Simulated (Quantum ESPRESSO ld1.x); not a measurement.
The aim is neutral plutonium in [Rn] 5f6 7s2. What will ld1.x (Quantum ESPRESSO 7.5) do with this input?

```
 &input
    zed=94.0,
    iswitch=1,
    rel=1,
    lsd=1,
    dft='PZ',
    config='[Rn] 5f6 7s2',
    verbosity='high',
    rmax=1000.0,
    prefix='ld1',
    max_out_wfc=37,
    file_charge='ld1.rho',
 /
```

Answer. Harmless. The energy moves by less than 1e-5 hartree against the default mesh (-29556.612 hartree).

Output (excerpt):

```
     Program LD1 v.7.5 starts

     --------------------------- All-electron run ----------------------------

     scalar relativistic calculation

     atomic number is 94.00
     dft =PZ   lsd =1 sic =0 latt =0  beta=0.20 tr2=1.0E-14
     Exchange-correlation= PZ
                           (   1   1   0   0   0   0   0)
     mesh =2433 r(mesh) =1004.96221 a.u. xmin = -8.00 dx = 0.00800
     1 Ry =  13.60569312 eV, c = 137.03599908

     n l     nl                  e(Ry)          e(Ha)          e(eV)
     1 0     1S 1( 1.00)   -8990.320887960   -4495.160443980-122319.5470788
     2 0     2S 1( 1.00)   -1694.801468877    -847.400734439 -23058.9486899
     2 1     2P 1( 3.00)   -1396.424631865    -698.212315933 -18999.3250105
     3 0     3S 1( 1.00)    -430.739698497    -215.369849248  -5860.5121536
     3 1     3P 1( 3.00)    -348.420724887    -174.210362444  -4740.5054605
     4 0     4S 1( 1.00)    -110.960183914     -55.480091957  -1509.6902112
     4 1     4P 1( 3.00)     -84.108990660     -42.054495330  -1144.3611158
     3 2     3D 1( 5.00)    -279.591516084    -139.795758042  -3804.0363676
     5 0     5S 1( 1.00)     -24.823577027     -12.411788513   -337.7419712
     5 1     5P 1( 3.00)     -16.423468948      -8.211734474   -223.4526785
     4 2     4D 1( 5.00)     -58.000430799     -29.000215399   -789.1360625
     6 0     6S 1( 1.00)      -3.687432279      -1.843716140    -50.1700720
     5 2     5D 1( 5.00)      -7.844523892      -3.922261946   -106.7301848
     4 3     4F 1( 7.00)     -30.606595716     -15.303297858   -416.4239488
     6 1     6P 1( 3.00)      -1.709514745      -0.854757373    -23.2591330
     5 3     5F 1( 6.00)      -0.218643122      -0.109321561     -2.9747912
     7 0     7S 1( 1.00)      -0.307467122      -0.153733561     -4.1833033
     1 0     1S 2( 1.00)   -8990.320983466   -4495.160491733-122319.5483783
     2 0     2S 2( 1.00)   -1694.799317638    -847.399658819 -23058.9194208
     2 1     2P 2( 3.00)   -1396.422666432    -698.211333216 -18999.2982695
     3 0     3S 2( 1.00)    -430.699875671    -215.349937835  -5859.9703365
     3 1     3P 2( 3.00)    -348.379496034    -174.189748017  -4739.9445134
     4 0     4S 2( 1.00)    -110.930330549     -55.465165274  -1509.2840355
     4 1     4P 2( 3.00)     -84.081463981     -42.040731990  -1143.9865963
     3 2     3D 2( 5.00)    -279.558268181    -139.779134090  -3803.5840069
     5 0     5S 2( 1.00)     -24.689506192     -12.344753096   -335.9178446
     5 1     5P 2( 3.00)     -16.252989222      -8.126494611   -221.1331837
     4 2     4D 2( 5.00)     -57.970326496     -28.985163248   -788.7264725
     6 0     6S 2( 1.00)      -3.478749408      -1.739374704    -47.3307969
     5 2     5D 2( 5.00)      -7.638984834      -3.819492417   -103.9336834
     4 3     4F 2( 7.00)     -30.564320318     -15.282160159   -415.8487628
     6 1     6P 2( 3.00)      -1.549676183      -0.774838092    -21.0844186
     5 3     5F 2( 0.00)      -0.021789334      -0.010894667     -0.2964590
     7 0     7S 2( 1.00)      -0.278388110      -0.139194055     -3.7876632

     final scf error:  3.6E-15 reached in  38 iterations

     Etot =  -59113.223294 Ry,  -29556.611647 Ha, -804276.375651 eV
     Total magnetization:    6.00 Bohr mag.

     Ekin =   70270.037225 Ry,   35135.018613 Ha,  956072.562226 eV
     Encl = -150381.377423 Ry,  -75190.688711 Ha,-2046042.872625 eV
     Eh   =   21951.347297 Ry,   10975.673649 Ha,  298663.294962 eV
     Exc  =    -953.230394 Ry,    -476.615197 Ha,  -12969.360214 eV
```

Run on one thread of a shared host, so times are rough (Intel(R) Xeon(R) Processor @ 2.60GHz): 1.2 s of CPU time, 1.3 s wall, 38 iterations on 2433 mesh points.
